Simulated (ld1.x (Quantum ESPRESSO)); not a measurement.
## LDA (PZ) TM dataset for einsteinium (Es), fully relativistic all-electron reference.

ld1.x (Quantum ESPRESSO) 7.5 input, shortened:

```
&input
   title='Es', zed=99., rel=2, dft='PZ', iswitch=3,
   config='[Rn] 5f10 6d1 7s1 7p0', rel_dist='average'
 /
 &inputp
   pseudotype=2, tm=.true., lloc=-2, rcloc=1.60,
   nlcc=.true., rcore=1.28
 /
3
6S  1  0   2.00   0.00  2.30  2.30  0.0
6P  2  1   6.00   0.00  1.60  1.60  0.0
6D  3  2   1.00   0.00  2.15  2.15  0.0
 &test
   configts(1)='6s2 6p6 6d1 7s1 7p0'
 /
```

Open shells are filled in proportion to 2j + 1 (rel_dist='average').

Occupied shells without a wave of their own: 7s. They enter only through the test configuration that unscreens the potential, and ld1.x also counts them in the model core charge.

Poles of the logarithmic derivatives, all-electron (AE) and pseudo (PS). s: poles at -4.9, 3.9 (AE) and -4.9, 1.1 (PS) Ry. p1/2: poles at -3.1 (AE) and -3.1 (PS) Ry. p3/2: poles at -1.7 (AE) and -1.7 (PS) Ry. d3/2: poles at 1.1 (AE) and 1.0 (PS) Ry. d5/2: poles at 1.3 (AE) and 1.3 (PS) Ry. Test radius 2.49 bohr.

* Configuration tests: 1 of 7 tests not solved or not reliable; not counted: 6s2 6p6 6d1 7s0 7p1 (solver errors, printed error -938 eV)

A Bessel basis up to 400 Ry misses an occupied level by 0.06 Ry, so cutoffs and ghosts were not judged. The potential misses its own reference levels by up to 1.4 eV, so it is not fit for use. ld1.x takes every shell without a wave as core, so the model core holds the 7s electrons as well and exchange and correlation see them twice. This cancels in the reference configuration, but the file is broken for other ones, and its errors say nothing about a proper core correction.

The calculation behind this took 3.9 s (wall time) on one thread (processor not recorded).
